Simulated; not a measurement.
Question: All-electron atom: Bk III in [Rn] 5f9 (the NIST ground configuration). All-electron calculation, Dirac Kohn-Sham, BLYP, spin-unpolarised, spherical densities, finite nucleus; open shells are shared between the two j in proportion to 2j + 1; Fermi nuclear charge, rms radius 5.82 fm (estimated from 0.836 A^(1/3) + 0.57 fm). Program: a radial shooting solver on a logarithmic mesh with Libxc functionals. Some entries of the table are withheld. Estimate them.

orbital     occ.  eigenvalue (Ry)  <r> (bohr)
1s1/2          2        -9681.468     0.01260
2s1/2          2        -1846.305     0.05203
2p1/2          2        -1786.143         (1)
2p3/2          4        -1418.851         (2)
3s1/2          2        -474.5783      0.1358
3p1/2          2        -446.5662      0.1271
3p3/2          4        -360.7682      0.1467
3d3/2          4              (3)      0.1260
3d5/2          6              (4)      0.1317
4s1/2          2        -125.2470      0.2937
4p1/2          2        -112.3029      0.2909
4p3/2          4        -89.34053      0.3288
4d3/2          4        -68.74733      0.3234
4d5/2          6        -64.60557      0.3344
4f5/2          6        -37.47710      0.3190
4f7/2          8        -36.35028      0.3243
5s1/2          2        -29.15109      0.6019
5p1/2          2        -23.90194      0.6218
5p3/2          4        -18.12001      0.7022
5d3/2          4        -10.40850      0.7742
5d5/2          6         -9.54833      0.8022
6s1/2          2         -4.99305       1.332
6p1/2          2         -3.45597       1.488
6p3/2          4         -2.56045       1.753
5f5/2    3.85714         -1.33182       1.209
5f7/2    5.14286         -1.22394       1.254
7s1/2          0         -1.13017       3.359
6d3/2          0         -1.00366       2.663
6d5/2          0         -0.95145       2.795

Answer: 
(1) 2p1/2 <r> (bohr): 0.04176
(2) 2p3/2 <r> (bohr): 0.05270
(3) 3d3/2 eigenvalue (Ry): -316.2920
(4) 3d5/2 eigenvalue (Ry): -299.4303

The calculation behind this took 0.17 s (wall time) on one thread (processor not recorded).
